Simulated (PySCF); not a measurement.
**A series of derivatives of C=C[SiH2][SiH](C)P**

Parent skeleton `[CH2:1]=[CH:2][SiH2:3][SiH:4]([CH3:5])[PH2:6]`; one hydrogen on atom 4 is replaced by X. Hydrogens on one atom are averaged.

- σ from GIAO-PBE0/pcSseg-1
- geometry from GFN2-xTB
- run in PySCF
- one computed conformer, averaged over atoms made equivalent by symmetry, fast rotation or ring inversion, no relativistic terms, isolated molecule

References, each an isolated molecule treated in the same way: ¹³C (σ = 186.93 ppm), ²⁹Si (σ = 349.16 ppm), ¹H (σ = 31.72 ppm) against TMS; ³¹P (σ = 318.38 ppm) vs H3PO4.

Task: Give δ (ppm) for X = CHO, ethynyl, NH2, CHF2, CHCl2, allyl, CH2F, OCHO.

Result: 
```tsv
X	SMILES	C1	C2	Si3	Si4	C5	P6	H(C1)	H(C2)	H(Si3)
CHO	C=C[SiH2][Si@@](C)(P)C=O	144.0	138.0	-69.7	-24.4	-2.9	-302.1	6.32	6.30	4.34
ethynyl	C#C[Si@@](C)(P)[SiH2]C=C	144.8	137.3	-64.8	-45.6	0.6	-285.2	6.35	6.35	4.33
NH2	C=C[SiH2][Si@](C)(N)P	142.4	139.1	-69.8	-3.2	1.8	-271.2	6.29	6.52	4.16
CHF2	C=C[SiH2][Si@](C)(P)C(F)F	149.3	133.6	-76.4	-19.5	-3.7	-299.0	6.56	6.32	4.35
CHCl2	C=C[SiH2][Si@](C)(P)C(Cl)Cl	145.3	136.4	-69.9	1.5	-0.7	-294.8	6.38	6.28	4.57
allyl	C=CC[Si@@](C)(P)[SiH2]C=C	141.7	142.0	-64.2	-15.7	-2.2	-286.3	6.18	6.43	4.21
CH2F	C=C[SiH2][Si@@](C)(P)CF	144.0	137.8	-67.7	-19.8	-2.2	-307.5	6.35	6.42	4.38
OCHO	C=C[SiH2][Si@@](C)(P)OC=O	143.9	140.1	-71.3	28.6	5.1	-297.1	6.33	6.57	4.47
```

Task: Which position responds most, and to which substituents?

Result: Si4: from -45.6 ppm with ethynyl to 28.6 ppm with OCHO.

Experimental scales use liquid or dissolved standards, which lie at an offset from isolated H3PO4.

Cost: 8 timed runs behind this (PBE0/pcSseg-1 NMR shielding; inputs of 19 to 24 atoms) needed 58 s to 2.2 min of wall time each (median 91 s), on one thread of Arm Neoverse N1 or Arm Neoverse V1. The hosts were shared, so the times are rough.
